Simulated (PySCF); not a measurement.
From one molecule to another.

First species: Ga(NMe3)2H3, C₆H₂₁GaN₂.
Geometry (PBE0-D3(BJ)/def2-SVP, Å), atoms numbered from 1 in this order:
```
atom  x, y, z in Å
Ga1   -0.0038   -0.0064   -0.0018
N2    -0.0027   -0.0053    2.3264
C3     0.6402    1.2240    2.7576
C4    -1.3881   -0.0608    2.7606
C5     0.7379   -1.1759    2.7645
H6     0.6823    1.3029    3.8624
H7     0.0871    2.0863    2.3589
H8     1.6642    1.2619    2.3591
H9    -1.9335    0.8049    2.3588
H10   -1.8588   -0.9731    2.3678
H11   -1.4745   -0.0583    3.8656
H12    0.2597   -2.0830    2.3679
H13    1.7629   -1.1303    2.3701
H14    0.7810   -1.2473    3.8697
N15    0.0082    0.0011   -2.3307
C16    0.7658    1.1647   -2.7574
C17    0.6384   -1.2334   -2.7655
C18   -1.3741    0.0763   -2.7707
H19    0.8155    1.2430   -3.8619
H20    1.7882    1.1035   -2.3583
H21    0.2970    2.0750   -2.3570
H22    1.6593   -1.2871   -2.3611
H23    0.0721   -2.0916   -2.3765
H24    0.6862   -1.3058   -3.8705
H25   -1.9339   -0.7818   -2.3722
H26   -1.8340    0.9948   -2.3796
H27   -1.4560    0.0758   -3.8761
H28    1.5928   -0.0183    0.0014
H29   -0.7931    1.3815   -0.0028
H30   -0.8159   -1.3807   -0.0060
```

Second species: CH₄B₃NO₃.
InChI=1S/CH4B3NO3/c1-5-4-7-2-6-3-8-4/h2-3H,1H2

Levels: B3LYP/def2-SVPD for dipole moment, HOMO energy, LUMO energy, HOMO–LUMO gap, static isotropic polarisability and electronic spatial extent ⟨r²⟩ about the centre of nuclear charge; TDDFT B3LYP/def2-SVPD for lowest singlet excitation; TDA B3LYP/def2-SVPD for lowest triplet excitation (Tamm–Dancoff); PBE0-D3(BJ)/def2-SVP for rotational constant A and rotational constant C. Geometries: PBE0-D3(BJ)/def2-SVP. Each structure is a single optimised conformer of the isolated species, non-relativistic unless stated. Electronic properties by PySCF.

The conformers computed, where there is a choice (atom-mapped SMILES and torsion angles):
- `[CH2:1]=[N:2][B:3]1[O:4][BH:5][O:6][BH:7][O:8]1`: C1–N2–B3–O4 92°

```csv
property,column X,column Y
dipole moment,2.38 D,0.02 D
HOMO energy,-7.44 eV,-6.39 eV
LUMO energy,-1.50 eV,0.07 eV
HOMO–LUMO gap,5.94 eV,6.46 eV
lowest singlet excitation,4.24 eV,5.77 eV
lowest triplet excitation (Tamm–Dancoff),3.65 eV,5.68 eV
static isotropic polarisability,67.2 au,133.5 au
electronic spatial extent ⟨r²⟩ about the centre of nuclear charge,923 bohr²,2479 bohr²
rotational constant A,5.544 GHz,2.381 GHz
rotational constant C,1.209 GHz,0.523 GHz
```

**Question.** Which column belongs to which species?

**Answer.** Column X is the second species and column Y the first. The first has 30 atoms and 102 electrons, the second 12 and 56.

**Question.** How does each property change from the first species to the second?

**Answer.** dipole moment +2.36 D; HOMO energy -1.05 eV; LUMO energy -1.57 eV; HOMO–LUMO gap -0.52 eV; lowest singlet excitation -1.53 eV; lowest triplet excitation (Tamm–Dancoff) -2.03 eV; static isotropic polarisability -66.3 au; electronic spatial extent ⟨r²⟩ about the centre of nuclear charge -1556 bohr²; rotational constant A +3.163 GHz; rotational constant C +0.686 GHz.

On the first: The vertical singlet–triplet gap S1 − T1 is 0.09 eV (TDDFT singlet less Tamm–Dancoff triplet; S1: HOMO→LUMO, weight 0.99; T1: HOMO→LUMO, weight 0.98). No computed singlet falls in the visible range (750 to 380 nm, 1.65 to 3.26 eV); S1 lies 2.51 eV above its blue end. The calculation is non-relativistic and has no spin–orbit coupling, an omission that weighs most on gallium.

On the second: No computed singlet falls in the visible range (750 to 380 nm, 1.65 to 3.26 eV); S1 lies 0.98 eV above its blue end. A dipole of 2.38 D is allowed in Cs, and pure rotational transitions are dipole-allowed.

Wall times with 12 to 30 atoms in the input: TDDFT B3LYP/def2-SVPD (2 runs), 75 s to 1.7 min each; PBE0-D3(BJ)/def2-SVP geometry optimisation (2 runs), 1.8 to 2.4 min each. They ran on 1 to 2 threads of Arm Neoverse V1 or Intel Xeon 6975P-C. The times give a sense of scale, and aren't a controlled comparison. The hosts were shared, so the times are rough.
